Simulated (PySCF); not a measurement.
**What settings do to a single point of Pr(OH)3**

The sound run of Pr(OH)3 (singlet in the valence; each metal's 4f electrons, 2 of them, lie in its core potential, out of spins and levels) uses PySCF 2.14.0, RKS BP86, Pr lcecp-1-SVP with ECP48, O def2-SVP, H def2-SVP; non-relativistic Hamiltonian with scalar-relativistic core potentials where named; density fitting; no spin-orbit coupling, grid (50, 194), threshold 1e-8 Eh and 55 cycles, at the relaxed geometry:

```xyz
7

Pr    0.0000    0.0000   -0.4667
O     2.0785    0.0000    0.0435
H     2.9587    0.0000    0.4492
O    -1.0393    1.8000    0.0435
H    -1.4793    2.5623    0.4492
O    -1.0392   -1.8000    0.0435
H    -1.4793   -2.5623    0.4492
```

There Pr1 has a Mulliken charge of 0.92 e and the dipole about the centre of mass is 1.55 D. Each run below changes one thing and starts from free metal ions and neutral atoms unless it says otherwise; with 55 cycles, smearing, a level shift and second-order steps follow where DIIS fails, and their cycles count. Energy shifts count from the sound run. On f atoms grids over 110 angular points are at least (60, 302).

```tsv
change	outcome	cycles	energy shift (eV)	largest force component (eV/Å)	charge on Pr1 (e)	dipole about the centre of mass (D)
start from the bare core Hamiltonian, limit 64 cycles	converged	14	0.0000	0.01	0.92	1.55
```

Task: One further run converged with energy shift (eV) 0.47, largest force component (eV/Å) 1.95, charge on Pr1 (e) 0.98, dipole about the centre of mass (D) 1.79. Which change was it?
A. cycle limit 8
B. threshold 0.0001
C. all coordinates × 1.05

Result: C.

Task: And the other changes listed?

Result: 
```tsv
change	outcome	cycles	energy shift (eV)	largest force component (eV/Å)	charge on Pr1 (e)	dipole about the centre of mass (D)
cycle limit 8	converged	7	0.0000	0.01	0.92	1.55
threshold 0.0001	converged	6	0.0000	0.01	0.92	1.55
```

Forces carry noise of the integration grid, about 0.01 to 0.03 eV/Å.

An lcecp potential fixes the number of 4f electrons, so in runs with it no electron can move into or out of that shell.

Run times: 6 timed runs behind this (inputs of 7 atoms) needed 5.3 to 62 s of wall time each (median 6.5 s), on 2 threads of Arm Neoverse N1. The hosts were shared with other jobs, which can slow a run.
